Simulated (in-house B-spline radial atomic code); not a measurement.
Spin-orbit splittings of orbital energies (j = l + 1/2 less j = l - 1/2) and ratios of mean radii (lower j over upper j) along the 20-electron series, configuration [Ar] 3d2. Computed with a radial B-spline atomic code at the basis-set limit: Dirac-Hartree-Fock, average of the configuration, finite nuclei.

For ions that NIST doesn't list, the configuration is carried over from the isoelectronic series.

```json
{"ion": "Bh87+", "Z": "107", "splitting of 3d (eV)": "427.43", "radius ratio of 3d": "0.95081", "splitting of 3p (eV)": "2265.04", "radius ratio of 3p": "0.84346", "splitting of 2p (eV)": "8506.83", "radius ratio of 2p": "0.73808"}
{"ion": "Hs88+", "Z": "108", "splitting of 3d (eV)": "445.95", "radius ratio of 3d": "0.9498", "splitting of 3p (eV)": "2386.43", "radius ratio of 3p": "0.83931", "splitting of 2p (eV)": "8953.52", "radius ratio of 2p": "0.73154"}
{"ion": "Mt89+", "Z": "109", "splitting of 3d (eV)": "465.08", "radius ratio of 3d": "0.94878", "splitting of 3p (eV)": "2513.99", "radius ratio of 3p": "0.83507", "splitting of 2p (eV)": "9422.91", "radius ratio of 2p": "0.72487"}
{"ion": "Ds90+", "Z": "110", "splitting of 3d (eV)": "484.84", "radius ratio of 3d": "0.94774", "splitting of 3p (eV)": "2648.25", "radius ratio of 3p": "0.83071", "splitting of 2p (eV)": "9916.93", "radius ratio of 2p": "0.71803"}
{"ion": "Rg91+", "Z": "111", "splitting of 3d (eV)": "?", "radius ratio of 3d": "?", "splitting of 3p (eV)": "?", "radius ratio of 3p": "?", "splitting of 2p (eV)": "?", "radius ratio of 2p": "?"}
{"ion": "Cn92+", "Z": "112", "splitting of 3d (eV)": "526.3", "radius ratio of 3d": "0.94563", "splitting of 3p (eV)": "2938.52", "radius ratio of 3p": "0.82162", "splitting of 2p (eV)": "10985.1", "radius ratio of 2p": "0.70386"}
{"ion": "Fl94+", "Z": "114", "splitting of 3d (eV)": "570.45", "radius ratio of 3d": "0.94348", "splitting of 3p (eV)": "3260.53", "radius ratio of 3p": "0.81203", "splitting of 2p (eV)": "12170.7", "radius ratio of 2p": "0.68901"}
{"ion": "Mc95+", "Z": "115", "splitting of 3d (eV)": "?", "radius ratio of 3d": "?", "splitting of 3p (eV)": "?", "radius ratio of 3p": "?", "splitting of 2p (eV)": "?", "radius ratio of 2p": "?"}
{"ion": "Lv96+", "Z": "116", "splitting of 3d (eV)": "?", "radius ratio of 3d": "?", "splitting of 3p (eV)": "?", "radius ratio of 3p": "?", "splitting of 2p (eV)": "?", "radius ratio of 2p": "?"}
{"ion": "Ts97+", "Z": "117", "splitting of 3d (eV)": "641.98", "radius ratio of 3d": "0.94016", "splitting of 3p (eV)": "3812.37", "radius ratio of 3p": "0.79658", "splitting of 2p (eV)": "14205.4", "radius ratio of 2p": "0.66529"}
{"ion": "Og98+", "Z": "118", "splitting of 3d (eV)": "667.3", "radius ratio of 3d": "0.93903", "splitting of 3p (eV)": "4017.09", "radius ratio of 3p": "0.79113", "splitting of 2p (eV)": "14961.4", "radius ratio of 2p": "0.65699"}
```

Problem. Fill in the row of Rg91+.

Solution. splitting of 3d (eV): 505.24; radius ratio of 3d: 0.94669; splitting of 3p (eV): 2789.68; radius ratio of 3p: 0.82622; splitting of 2p (eV): 10437.3; radius ratio of 2p: 0.71103.

Problem. Fill in the row of Mc95+.

Solution. splitting of 3d (eV): 593.57; radius ratio of 3d: 0.94238; splitting of 3p (eV): 3434.8; radius ratio of 3p: 0.80702; splitting of 2p (eV): 12812.8; radius ratio of 2p: 0.68129.

Problem. Fill in the row of Lv96+.

Solution. splitting of 3d (eV): 617.41; radius ratio of 3d: 0.94128; splitting of 3p (eV): 3618.47; radius ratio of 3p: 0.80188; splitting of 2p (eV): 13490; radius ratio of 2p: 0.6734.

Problem. With what power of Z does the column «splitting of 3p (eV)» change over this range?

Solution. A fit of the logarithm of its size against log Z from Z = 107 to 118 has slope 5.85. An unscreened hydrogenic electron would give 4 at low Z; screening makes the apparent power larger near the neutral end, and relativity raises it again at high Z.

Cost: 11 timed runs behind this needed 0.34 to 0.56 s of wall time each (median 0.53 s), on one thread (processor not recorded).
